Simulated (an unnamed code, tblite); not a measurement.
Cost and result up the ladder for ScC4 (5 atoms). Charge 0, multiplicity 2. Geometry: PBE0-D4/def2-SVP.

```csv
atom,x (Å),y (Å),z (Å)
Sc1,-0.176,0.324,-1.349
C2,1.175,-1.123,-0.464
C3,0.577,-0.635,0.539
C4,-0.390,0.293,0.887
C5,-1.186,1.141,0.387
```

The unnamed code on 4 threads of Intel Xeon 6975P-C on a shared host; xTB runs through tblite. Times are rough, summed over both states, and most runs start from the orbitals of an earlier one. r2SCAN0-D4/def2-TZVP serves as the yardstick here, not as an exact answer. The other state is a quartet at its own geometry.

The xTB rows come from tblite. The structure comes from a short search, and lower isomers may exist.

Run but left out: HF/STO-3G, HF/def2-TZVP, HF/def2-TZVPP, MP2/def2-TZVP, MP2/def2-TZVPP, CCSD/def2-TZVPP, CCSD(T)/def2-TZVPP (doublet: ⟨S²⟩ 1.55 to 1.98, where a pure state has 0.75).

xTB has no spin-polarisation term.

```tsv
level	functions	quartet − doublet (eV)	difference from r2SCAN0-D4/def2-TZVP (eV)
PBE-D4/def2-TZVP	169	2.21	0.16
PBE0-D4/def2-TZVP	169	2.19	0.13
r2SCAN-D4/def2-TZVP	169	2.07	0.01
BLYP-D4/def2-TZVP	169	2.23	0.18
r2SCAN0-D4/def2-TZVP (with forces)	169	2.05	0.00
GFN2-xTB	25	2.34	0.29
GFN1-xTB	25	2.07	0.01
```

Estimate how long each takes.

PBE-D4/def2-TZVP 4.1 s; BLYP-D4/def2-TZVP 4.8 s; PBE0-D4/def2-TZVP 10 s; r2SCAN-D4/def2-TZVP 12 s; r2SCAN0-D4/def2-TZVP (with forces) 21 s. On shared hardware such times vary by a factor of up to 3.
